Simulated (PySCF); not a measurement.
C6H4ClSe (charge -1).
Z-matrix (Å and degrees, GFN2-xTB geometry), rows numbered from 1:
```
Cl
C   1  1.7459
C   2  1.3843  1  118.32
C   3  1.3877  2  117.89  1  -179.99
C   4  1.3777  3  120.80  2     0.00
C   5  1.3945  4  120.71  3     0.01
Se  6  1.8690  5  120.71  4   179.97
C   2  1.3753  1  119.20  3   179.99
H   3  1.0799  2  120.65  1    -0.01
H   4  1.0830  3  119.21  2  -179.98
H   5  1.0802  4  120.62  3   179.97
H   8  1.0793  2  121.25  1    -0.01
```

The closed-shell SCF was solved with PySCF and density fitting under several settings on one GFN2-xTB geometry (grid level 2 and gas phase unless stated).

```csv
settings,basis functions,SCF cycles,E (Eh),HOMO (eV),LUMO (eV)
PBE0/pcSseg-1,187,13,-3091.8441,-0.46,3.69
"PBE0/pcSseg-1, IEF-PCM acetonitrile, grid level 1",187,10,-3091.9301,-4.82,-0.06
"PBE0/ANO-RCC-VDZP, fitting basis def2-qzvpp-jkfit, start guess vsap",149,18,-3073.2994,-0.69,3.52
"KT3/STO-3G, fitting basis def2-qzvpp-jkfit",61,13,-3074.2324,4.42,6.29
LDA/pcSseg-1,187,15,-3085.5961,0.36,2.64
"WP04/6-31G, grid level 1",102,12,-3114.4496,-1.40,2.04
PBE0/STO-3G,61,14,-3057.6395,3.59,7.36
```

Question: Estimate the row for these settings: B97-2/6-31G, grid level 1.

Answer: 
| settings | basis functions | SCF cycles | E (Eh) | HOMO (eV) | LUMO (eV) |
| --- | --- | --- | --- | --- | --- |
| B97-2/6-31G, grid level 1 | 102 | 11 | -3092.9877 | -0.16 | 4.00 |

Question: Over all rows, what range does the HOMO–LUMO gap span?

Answer: From 1.87 eV (KT3/STO-3G, fitting basis def2-qzvpp-jkfit) to 4.76 eV (PBE0/pcSseg-1, IEF-PCM acetonitrile, grid level 1). The functional of the narrowest has no exact exchange, that of the widest 25 % exact exchange.

Question: Compare two rows with the functional PBE0: PBE0/STO-3G and PBE0/pcSseg-1. Which energy is lower, and by how much?

Answer: PBE0/pcSseg-1 (187 functions) lies 34.2046 Eh or 21464 kcal/mol below PBE0/STO-3G (61 functions).

Cycle counts include a coarse-grid stage where the run had one. KT3 and WP04 were designed for NMR shieldings or shifts; total energies of different functionals aren't comparable. ANO-RCC sets were contracted for a scalar-relativistic Hamiltonian, but ran non-relativistically here. The HOMO energy is positive at KT3/STO-3G, LDA/pcSseg-1 and PBE0/STO-3G; such an orbital is held in place by the finite basis. Geometry: GFN2-xTB; no vibrations or thermal averaging.

Cost: 8 timed runs behind this (inputs of 12 atoms) needed 6.2 to 33 s of wall time each (median 17 s), on one thread of Arm Neoverse V1. Of these: PBE0/STO-3G NMR shielding, 6.2 s; B97-2/6-31G NMR shielding, 8.6 s; WP04/6-31G NMR shielding, 12 s; TDDFT PBE0/pcSseg-1, 22 s; LDA/pcSseg-1 NMR shielding, 33 s; PBE0/pcSseg-1 NMR shielding, 33 s. Each time covers all that its run computed. The hosts were shared with other jobs, which can slow a run.
